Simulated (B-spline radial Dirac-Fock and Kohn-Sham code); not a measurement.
# V⁺: photoemission with 1320 eV photons

System: the V⁺ ion in the configuration 1s2 2s2 2p6 3s2 3p6 3d4.

Model: a relativistic central-field model (Hartree-Slater potential of the initial state, Latter tail, multipole expansion of the photon field, Dirac-Fock thresholds). Program: a radial B-spline solver. The asymmetry parameter β is from the dipole term alone. Kinetic energies are from the vacuum level. Open shells are spread statistically over j, without multiplet splitting.

```csv
subshell,electrons,binding (eV),kinetic (eV),σ (kb),β
L1 (2s),2,642.2,677.8,62.9,2.00
L2 (2p1/2),2,534.3,785.7,63.2,1.45
L3 (2p3/2),4,527.4,792.6,?,?
M1 (3s),2,85.75,1234.2,9.15,2.00
M2 (3p1/2),2,54.68,1265.3,6.16,1.43
M3 (3p3/2),4,53.90,1266.1,11.9,1.44
M4 (3d3/2),1.6,12.61,1307.4,0.288,0.82
M5 (3d5/2),2.4,12.56,1307.4,0.424,0.81
```

**Question.** What are σ and β for L3 (2p3/2)?

**Answer.** σ = 123 kb, the largest of all subshells and 44 % of the total, and β = 1.46.

Run: 8.1 s of CPU time on 1 thread of Neoverse-N1 (shared host), peak memory 0.36 GiB.

Values without a named source are computed, but for edge energies of neutral atoms, which are taken from tables.
